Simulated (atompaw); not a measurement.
**Plane-wave convergence, PAW (atompaw) potential for K (Z = 19)**

K (Z = 19), PAW, made with atompaw 4.2.0.5 (LDA (PW92), scalar-relativistic). Core [Ne], reference 3s2 3p6 4s0.75 4p0.25. Waves: 3s (bound): rc 1.85 bohr; 4s (bound): rc 2.35 bohr; 3p (bound): rc 2.15 bohr; 4p (bound): rc 2.35 bohr; 3d channel at 0.3 Ry: rc 1.75 bohr. Local part: troulliermartins scheme with l = 3 at 0 Ry, radius 1.95 bohr. Core correction: smooth core density matched at 1.85 bohr. Augmentation charge: gaussian compensation charge, radius 1.90 bohr; PAW radius 2.35 bohr; waves and projectors: custom polynom2 7 10 vanderbiltortho.

The pseudo-atom Hamiltonian at the reference potential is diagonalised in spherical Bessel functions j_l(qr) that vanish at 20 bohr, with q² up to the cutoff. All-electron valence levels (Ry): 3s -2.6144, 4s -0.1921, 3p -1.4128, 4p -0.0744.

Task: How do the lowest levels (Ry) of each channel move with the cutoff, and are there ghosts?

Result:

```csv
cutoff (Ry),s #1,s #2,s #3,p #1,p #2,p #3,d #1,f #1,f #2,Σ f·Δε (mRy)
8,-2.5620,-0.1911,-0.0060,-1.1603,-0.0735,0.0389,0.0033,0.0734,0.1904,1621.0
10,-2.5985,-0.1915,-0.0062,-1.3592,-0.0735,0.0388,0.0016,0.0734,0.1904,353.9
12,-2.6098,-0.1919,-0.0063,-1.4029,-0.0737,0.0386,-0.0001,0.0734,0.1904,68.5
15,-2.6132,-0.1920,-0.0063,-1.4124,-0.0740,0.0384,-0.0016,0.0734,0.1904,5.1
18,-2.6142,-0.1921,-0.0063,-1.4127,-0.0741,0.0384,-0.0029,0.0734,0.1904,0.8
21,-2.6143,-0.1921,-0.0063,-1.4127,-0.0741,0.0383,-0.0033,0.0734,0.1904,0.5
25,-2.6144,-0.1921,-0.0063,-1.4127,-0.0741,0.0383,-0.0034,0.0734,0.1904,0.4
400,-2.6144,-0.1921,-0.0063,-1.4128,-0.0742,0.0383,-0.0034,0.0734,0.1904,0.0
```

Result: no extra level below or beside the all-electron valence levels (s, p, d, f tested); 10 mRy is reached at 15 Ry and 1 mRy at 18 Ry.

Timing: the atompaw run behind this took 2.2 s (wall time) on one thread (processor not recorded).
